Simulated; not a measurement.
Spin states of [RhO]+, started linear. Each multiplicity (5, 7) was relaxed separately, from its own r2SCANh/def2-TZVP with def2 ECPs geometry; that of the quintet:

```xyz
2

Rh    -0.0199    -0.0491    -0.8714
O      0.0199     0.0491     0.8714
```

Charge 1. Energies are electronic, without zero-point terms. Runs at multiplicity 1, 3 are not shown (unconverged, doubtful or too high), so this orders the listed states alone. The multiplicity alone is fixed; the spatial state is the one that the search reached.

Task: Which multiplicity is lowest with frozen-core CCSD(T)/def2-TZVP with def2 ECPs (unrestricted), and by how much?

Result: Quintet < septet. The quintet lies lowest; the septet follows 86.8 kcal/mol above it.

| state | ΔE (kcal/mol) | <S²> of the reference | point group | bonding | Hessian |
|---|---|---|---|---|---|
| quintet | 0.0 | 6.04 | C∞v | same bonds | minimum |
| septet | 86.8 | 12.02 | C∞v | same bonds | minimum |

- quintet: Distances (Å): Rh1–O2 1.763.
- septet: Bond lengths (Å): Rh1–O2 2.448.

Frozen orbitals beyond the core potentials: 1. Spin–orbit coupling is left out, which matters for heavy atoms.
quintet: The T1 diagnostic is 0.075, a warning sign for a single-reference method.
